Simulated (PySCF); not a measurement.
Isomers of C3H10O3SSi.

All values: PBE0/pcSseg-1 (PySCF) at GFN2-xTB geometries, gas phase, one conformer each.

Question: Rank by dipole moment, highest first.
A. `[CH3:1][O:2][CH2:3][S@:4](=[O:5])[CH2:6][O:7][SiH3:8]` with C1–O2–C3–S4 65°, O2–C3–S4–O5 -101°, C3–S4–C6–O7 -65°, S4–C6–O7–Si8 -50°
B. `[CH3:1][CH2:2][O:3][S:4](=[O:5])(=[O:6])[CH2:7][SiH3:8]` with C1–C2–O3–S4 79°, C2–O3–S4–O5 44°, O3–S4–C7–Si8 169°
C. `[CH3:1][S:2](=[O:3])(=[O:4])[O:5][CH2:6][CH2:7][SiH3:8]` with C1–S2–O5–C6 -153°, S2–O5–C6–C7 -69°, O5–C6–C7–Si8 179°
D. `[CH3:1][CH2:2][S:3](=[O:4])(=[O:5])[CH2:6][SiH2:7][OH:8]` with C1–C2–S3–O4 -174°, C2–S3–C6–Si7 177°, S3–C6–Si7–O8 -179°, C6–Si7–O8–H 179°
E. `[CH3:1][CH:2]([CH3:3])[S:4][Si:5]([OH:6])([OH:7])[OH:8]` with C1–C2–S4–Si5 -73°, S4–Si5–O6–H 45°, S4–Si5–O7–H 74°, S4–Si5–O8–H 162°
F. `[CH3:1][C@@H:2]([SiH:3]([OH:4])[OH:5])[S@@:6]([CH3:7])=[O:8]` with C1–C2–Si3–O4 176°, C2–Si3–O4–H -40°, C2–Si3–O5–H -158°, C1–C2–S6–C7 85°

Answer: D (3.59 D), F (3.38 D), C (2.95 D), B (2.66 D), A (1.87 D), E (0.91 D).

Question: Rank by the lowest Hirshfeld charge on any atom, highest value first.
A. `[CH3:1][O:2][Si:3]([OH:4])([O:5][CH3:6])[S:7][CH3:8]` with C1–O2–Si3–O4 -73°, O2–Si3–O4–H -91°, O2–Si3–O5–C6 -50°, O2–Si3–S7–C8 -175°
B. `[CH3:1][S:2](=[O:3])(=[O:4])[CH2:5][O:6][CH2:7][SiH3:8]` with C1–S2–C5–O6 51°, S2–C5–O6–C7 78°, C5–O6–C7–Si8 -174°
C. `[CH3:1][CH2:2][S:3](=[O:4])(=[O:5])[CH2:6][SiH2:7][OH:8]` with C1–C2–S3–O4 -174°, C2–S3–C6–Si7 177°, S3–C6–Si7–O8 -179°, C6–Si7–O8–H 179°
D. `[CH3:1][O:2][CH2:3][S@:4](=[O:5])[CH2:6][O:7][SiH3:8]` with C1–O2–C3–S4 65°, O2–C3–S4–O5 -101°, C3–S4–C6–O7 -65°, S4–C6–O7–Si8 -50°

Answer: A (-0.307 e), C (-0.322 e), B (-0.333 e), D (-0.374 e).

Question: Rank by the highest IAO charge on any atom, lowest value first.
A. `[CH3:1][Si@@H:2]([OH:3])[O:4][CH2:5][S@:6]([CH3:7])=[O:8]` with C1–Si2–O3–H 152°, C1–Si2–O4–C5 176°, Si2–O4–C5–S6 75°, O4–C5–S6–C7 45°
B. `[CH3:1][CH2:2][S:3](=[O:4])(=[O:5])[CH2:6][SiH2:7][OH:8]` with C1–C2–S3–O4 -174°, C2–S3–C6–Si7 177°, S3–C6–Si7–O8 -179°, C6–Si7–O8–H 179°
C. `[CH3:1][CH2:2][O:3][S:4](=[O:5])(=[O:6])[CH2:7][SiH3:8]` with C1–C2–O3–S4 79°, C2–O3–S4–O5 44°, O3–S4–C7–Si8 169°
D. `[CH3:1][O:2][SiH2:3][CH2:4][S:5]([CH3:6])(=[O:7])=[O:8]` with C1–O2–Si3–C4 180°, O2–Si3–C4–S5 180°, Si3–C4–S5–C6 180°
E. `[CH3:1][C@@H:2]([SiH:3]([OH:4])[OH:5])[S@@:6]([CH3:7])=[O:8]` with C1–C2–Si3–O4 176°, C2–Si3–O4–H -40°, C2–Si3–O5–H -158°, C1–C2–S6–C7 85°
F. `[CH3:1][S:2](=[O:3])(=[O:4])[CH2:5][O:6][CH2:7][SiH3:8]` with C1–S2–C5–O6 51°, S2–C5–O6–C7 78°, C5–O6–C7–Si8 -174°

Answer: A (+1.313 e), E (+1.349 e), F (+1.960 e), B (+1.987 e), D (+2.006 e), C (+2.148 e).

All values together:

| SMILES | μ (D) | HOMO (eV) | LUMO (eV) | lowest IAO charge (e) | highest IAO charge (e) | lowest Hirshfeld charge (e) | highest Hirshfeld charge (e) |
| --- | --- | --- | --- | --- | --- | --- | --- |
| CO[Si](O)(OC)SC | 1.17 | -6.79 | 0.78 | -0.795 (O) | +1.488 (Si) | -0.307 (O) | +0.480 (Si) |
| COCCS[SiH](O)O | 1.03 | -6.92 | 0.24 | -0.798 (O) | +1.264 (Si) | -0.308 (O) | +0.435 (Si) |
| CCS(=O)(=O)C[SiH2]O | 3.59 | -8.10 | 0.19 | -0.907 (O) | +1.987 (S) | -0.322 (O) | +0.513 (S) |
| CO[SiH2]CS(C)(=O)=O | 3.81 | -8.16 | 0.28 | -0.904 (O) | +2.006 (S) | -0.319 (O) | +0.515 (S) |
| COC[S@](=O)CO[SiH3] | 1.87 | -6.68 | -0.35 | -0.914 (O) | +1.008 (S) | -0.374 (O) | +0.378 (Si) |
| CC(C)S[Si](O)(O)O | 0.91 | -6.81 | 0.73 | -0.798 (O) | +1.487 (Si) | -0.314 (O) | +0.485 (Si) |
| CCOS(=O)(=O)C[SiH3] | 2.66 | -8.44 | 0.55 | -0.881 (O) | +2.148 (S) | -0.301 (O) | +0.555 (S) |
| C[Si@@H](O)OC[S@](C)=O | 3.94 | -7.12 | 0.42 | -0.880 (O) | +1.313 (Si) | -0.331 (O) | +0.459 (Si) |
| CS(=O)(=O)COC[SiH3] | 3.46 | -7.66 | 0.54 | -0.900 (O) | +1.960 (S) | -0.333 (O) | +0.512 (S) |
| CS(=O)(=O)OCC[SiH3] | 2.95 | -8.53 | 0.76 | -0.879 (O) | +2.151 (S) | -0.307 (O) | +0.565 (S) |
| C[SiH2]OCS(C)(=O)=O | 3.26 | -8.06 | 0.61 | -0.891 (O) | +1.962 (S) | -0.326 (O) | +0.519 (S) |
| C[C@@H]([SiH](O)O)[S@@](C)=O | 3.38 | -7.00 | 0.30 | -0.904 (O) | +1.349 (Si) | -0.332 (O) | +0.446 (Si) |

Conformers: `[CH3:1][O:2][Si:3]([OH:4])([O:5][CH3:6])[S:7][CH3:8]` with C1–O2–Si3–O4 -73°, O2–Si3–O4–H -91°, O2–Si3–O5–C6 -50°, O2–Si3–S7–C8 -175°; `[CH3:1][O:2][CH2:3][CH2:4][S:5][SiH:6]([OH:7])[OH:8]` with C1–O2–C3–C4 74°, O2–C3–C4–S5 177°, C3–C4–S5–Si6 -73°, C4–S5–Si6–O7 -178°, S5–Si6–O7–H 41°; `[CH3:1][CH2:2][S:3](=[O:4])(=[O:5])[CH2:6][SiH2:7][OH:8]` with C1–C2–S3–O4 -174°, C2–S3–C6–Si7 177°, S3–C6–Si7–O8 -179°, C6–Si7–O8–H 179°; `[CH3:1][O:2][SiH2:3][CH2:4][S:5]([CH3:6])(=[O:7])=[O:8]` with C1–O2–Si3–C4 180°, O2–Si3–C4–S5 180°, Si3–C4–S5–C6 180°; `[CH3:1][O:2][CH2:3][S@:4](=[O:5])[CH2:6][O:7][SiH3:8]` with C1–O2–C3–S4 65°, O2–C3–S4–O5 -101°, C3–S4–C6–O7 -65°, S4–C6–O7–Si8 -50°; `[CH3:1][CH:2]([CH3:3])[S:4][Si:5]([OH:6])([OH:7])[OH:8]` with C1–C2–S4–Si5 -73°, S4–Si5–O6–H 45°, S4–Si5–O7–H 74°, S4–Si5–O8–H 162°; `[CH3:1][CH2:2][O:3][S:4](=[O:5])(=[O:6])[CH2:7][SiH3:8]` with C1–C2–O3–S4 79°, C2–O3–S4–O5 44°, O3–S4–C7–Si8 169°; `[CH3:1][Si@@H:2]([OH:3])[O:4][CH2:5][S@:6]([CH3:7])=[O:8]` with C1–Si2–O3–H 152°, C1–Si2–O4–C5 176°, Si2–O4–C5–S6 75°, O4–C5–S6–C7 45°; `[CH3:1][S:2](=[O:3])(=[O:4])[CH2:5][O:6][CH2:7][SiH3:8]` with C1–S2–C5–O6 51°, S2–C5–O6–C7 78°, C5–O6–C7–Si8 -174°; `[CH3:1][S:2](=[O:3])(=[O:4])[O:5][CH2:6][CH2:7][SiH3:8]` with C1–S2–O5–C6 -153°, S2–O5–C6–C7 -69°, O5–C6–C7–Si8 179°; `[CH3:1][SiH2:2][O:3][CH2:4][S:5]([CH3:6])(=[O:7])=[O:8]` with C1–Si2–O3–C4 -166°, Si2–O3–C4–S5 -41°, O3–C4–S5–C6 -66°; `[CH3:1][C@@H:2]([SiH:3]([OH:4])[OH:5])[S@@:6]([CH3:7])=[O:8]` with C1–C2–Si3–O4 176°, C2–Si3–O4–H -40°, C2–Si3–O5–H -158°, C1–C2–S6–C7 85°.

Timing: 12 timed runs behind this (PBE0/pcSseg-1 NMR shielding; inputs of 18 atoms) took 42 to 79 s of wall time each (median 48 s), on one thread of Arm Neoverse N1 or Arm Neoverse V1. The hosts were shared with other jobs, which can slow a run.
